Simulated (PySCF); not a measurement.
Compound: ZrCp2Cl2, C10H10Cl2Zr (singlet state).
Bonds: Zr1–C2, Zr1–C3, Zr1–C4, Zr1–C5, Zr1–C6, Zr1–C12, Zr1–C13, Zr1–C14, Zr1–C15, Zr1–C16, Zr1–Cl22, Zr1–Cl23, C2–C3, C2–C6, C3–C4, C4–C5, C5–C6, C12–C13, C12–C16, C13–C14, C14–C15, C15–C16. Hydrogens: H7 on C2; H8 on C3; H9 on C4; H10 on C5; H11 on C6; H17 on C12; H18 on C13; H19 on C14; H20 on C15; H21 on C16.

Method: PySCF 2.14.0, PBE0-D3(BJ)/def2-SVP geometry optimisation, gas phase, def2 core potentials past Kr; density fitting, grid level 1; the optimiser is geomeTRIC in internal coordinates, started from a GFN2-xTB structure with every atom displaced at random (about 0.03 Å).

Step 2: E = -36829.4054 eV
```
atom  x, y, z in Å  |  force x, y, z in eV/Å
Zr1     0.7320   -0.0733    0.0198   -0.198   0.397  -0.423
C2     -1.3724    0.2151    1.4374   -0.150  -0.066  -0.038
C3     -0.4486    1.1907    1.8530    0.223   0.207   0.047
C4      0.6660    0.5330    2.4254   -0.035   0.007   0.772
C5      0.4272   -0.8522    2.3787    0.061   0.021   0.177
C6     -0.8154   -1.0599    1.7231    0.049   0.065   0.190
H7     -2.3585    0.4083    1.0055    0.221  -0.068  -0.050
H8     -0.5193    2.2757    1.8055   -0.236   0.022  -0.207
H9      1.4811    1.0469    2.9389    0.114  -0.176  -0.299
H10     1.0796   -1.6142    2.7973    0.044  -0.113  -0.154
H11    -1.2911   -2.0273    1.5721   -0.009  -0.020  -0.145
C12    -1.1748   -0.6017   -1.5288    0.012   0.049  -0.251
C13    -0.0259   -1.1700   -2.1196    0.291   0.099   0.105
C14     0.8486   -0.1139   -2.4930   -0.259  -0.015  -0.138
C15     0.2060    1.1110   -2.1940   -0.214  -0.121   0.158
C16    -1.0272    0.8166   -1.5695   -0.116  -0.322  -0.259
H17    -2.0704   -1.1348   -1.2081    0.134  -0.028   0.138
H18     0.2103   -2.2277   -2.2226   -0.099  -0.039   0.010
H19     1.8233   -0.2380   -2.9550    0.130   0.027   0.018
H20     0.5657    2.1178   -2.3864    0.228  -0.005   0.028
H21    -1.8139    1.5222   -1.3042    0.188   0.113   0.178
Cl22    2.3649    1.7158    0.0150   -0.132  -0.049   0.057
Cl23    2.3702   -1.8504   -0.0122   -0.248   0.017   0.087
```

Step 3: E = -36829.5113 eV
```
atom  x, y, z in Å  |  force x, y, z in eV/Å
Zr1     0.7116   -0.0625    0.0151   -0.149   0.224  -0.150
C2     -1.3717    0.2155    1.4237    0.205  -0.135   0.074
C3     -0.4489    1.2007    1.8479   -0.210  -0.027  -0.084
C4      0.6460    0.5412    2.4569    0.253   0.122   0.299
C5      0.4253   -0.8435    2.3932   -0.228  -0.167  -0.082
C6     -0.8156   -1.0584    1.7247    0.125   0.216   0.091
H7     -2.3327    0.3934    0.9400    0.080   0.008   0.041
H8     -0.5466    2.2804    1.7372   -0.056  -0.018  -0.013
H9      1.5109    1.0395    2.8966   -0.010  -0.081  -0.106
H10     1.0993   -1.6198    2.7491    0.007  -0.002  -0.001
H11    -1.2724   -2.0267    1.5240   -0.003  -0.014  -0.025
C12    -1.1789   -0.6007   -1.5254    0.216  -0.386  -0.159
C13    -0.0221   -1.1723   -2.1154   -0.151   0.135   0.106
C14     0.8329   -0.1141   -2.5068   -0.007   0.139   0.019
C15     0.1973    1.1124   -2.1821    0.119  -0.319  -0.034
C16    -1.0314    0.8075   -1.5582   -0.105   0.257  -0.126
H17    -2.0446   -1.1447   -1.1507    0.031  -0.026   0.037
H18     0.2090   -2.2321   -2.2064   -0.072  -0.022  -0.026
H19     1.8199   -0.2307   -2.9520    0.007   0.033   0.013
H20     0.6072    2.1069   -2.3411    0.013   0.010   0.003
H21    -1.7715    1.5330   -1.2216    0.054   0.011   0.044
Cl22    2.3193    1.7344    0.0200    0.019   0.033   0.048
Cl23    2.3148   -1.8697    0.0096   -0.136   0.009   0.030
```

Step 4: E = -36829.5283 eV
```
atom  x, y, z in Å  |  force x, y, z in eV/Å
Zr1     0.7048   -0.0576    0.0134   -0.171   0.242  -0.065
C2     -1.3672    0.2138    1.4299    0.107  -0.051   0.002
C3     -0.4505    1.2019    1.8547   -0.119  -0.008  -0.043
C4      0.6455    0.5454    2.4712    0.136   0.056   0.056
C5      0.4230   -0.8398    2.4006   -0.058  -0.171  -0.043
C6     -0.8130   -1.0559    1.7310    0.082   0.055   0.036
H7     -2.3232    0.3886    0.9403   -0.005   0.032   0.021
H8     -0.5593    2.2787    1.7320   -0.017   0.007   0.023
H9      1.5239    1.0363    2.8871   -0.001  -0.025  -0.024
H10     1.1012   -1.6185    2.7426    0.007   0.007   0.033
H11    -1.2654   -2.0246    1.5191    0.004   0.003   0.009
C12    -1.1794   -0.6050   -1.5343    0.135  -0.157  -0.061
C13    -0.0230   -1.1715   -2.1217   -0.103   0.011   0.059
C14     0.8312   -0.1137   -2.5132    0.080   0.042   0.047
C15     0.1974    1.1086   -2.1857    0.097  -0.147  -0.043
C16    -1.0350    0.8081   -1.5672   -0.038   0.112  -0.039
H17    -2.0356   -1.1549   -1.1472    0.000  -0.012   0.008
H18     0.2021   -2.2325   -2.2148   -0.046  -0.009  -0.024
H19     1.8217   -0.2266   -2.9518   -0.007   0.019  -0.002
H20     0.6192    2.0995   -2.3379   -0.030   0.023  -0.002
H21    -1.7615    1.5394   -1.2150    0.006  -0.012   0.014
Cl22    2.3098    1.7438    0.0274    0.013   0.009   0.027
Cl23    2.2903   -1.8737    0.0178   -0.072  -0.026   0.010
```

**Question.** Estimate the geometry and energy of step 5. (The exact step hangs on the optimiser's Hessian estimate; all steps are aligned on step 4, rigid shifts and turns removed.)

**Answer.** E = -36829.5348 eV, largest force 0.316 eV/Å
```
atom  x, y, z in Å  |  force x, y, z in eV/Å
Zr1     0.7006   -0.0535    0.0121   -0.189   0.252  -0.024
C2     -1.3642    0.2135    1.4347    0.020  -0.011  -0.027
C3     -0.4526    1.2031    1.8608    0.018  -0.014   0.009
C4      0.6478    0.5472    2.4765    0.021  -0.022  -0.044
C5      0.4238   -0.8403    2.4051    0.049  -0.037  -0.018
C6     -0.8095   -1.0544    1.7357    0.028  -0.050   0.002
H7     -2.3208    0.3893    0.9476   -0.023   0.020   0.010
H8     -0.5683    2.2796    1.7397    0.001   0.003   0.023
H9      1.5321    1.0343    2.8815    0.008   0.008   0.015
H10     1.1040   -1.6183    2.7460   -0.005   0.013   0.023
H11    -1.2604   -2.0234    1.5219   -0.005   0.002   0.010
C12    -1.1777   -0.6080   -1.5421    0.007   0.005   0.010
C13    -0.0235   -1.1715   -2.1271    0.012  -0.053   0.009
C14     0.8334   -0.1136   -2.5152    0.109  -0.052   0.033
C15     0.1991    1.1058   -2.1906    0.038   0.005  -0.017
C16    -1.0365    0.8087   -1.5760    0.016  -0.014   0.004
H17    -2.0306   -1.1614   -1.1520   -0.010   0.002  -0.004
H18     0.1954   -2.2335   -2.2252   -0.022   0.001  -0.013
H19     1.8255   -0.2237   -2.9505   -0.009   0.005  -0.009
H20     0.6218    2.0969   -2.3420   -0.035   0.011   0.000
H21    -1.7593    1.5412   -1.2194   -0.013  -0.014   0.002
Cl22    2.3058    1.7492    0.0344    0.006  -0.007   0.006
Cl23    2.2715   -1.8777    0.0225   -0.024  -0.054  -0.002
```

The energy changes by -0.0065 eV. The first-order estimate −F·Δx gives -0.0084 eV and the mean of the old and new forces, exact on a quadratic surface, -0.0055 eV. The step makes an angle of 68° with the force vector and moves no atom by more than 0.020 Å.

The cost below is that of the whole optimisation. On 2 threads, Arm Neoverse V1 (aarch64), no GPU, shared host with 32 logical CPUs at a one-minute load of 9.9, this took 13 min wall, 18 min CPU and 1.7 GiB of memory at its peak.
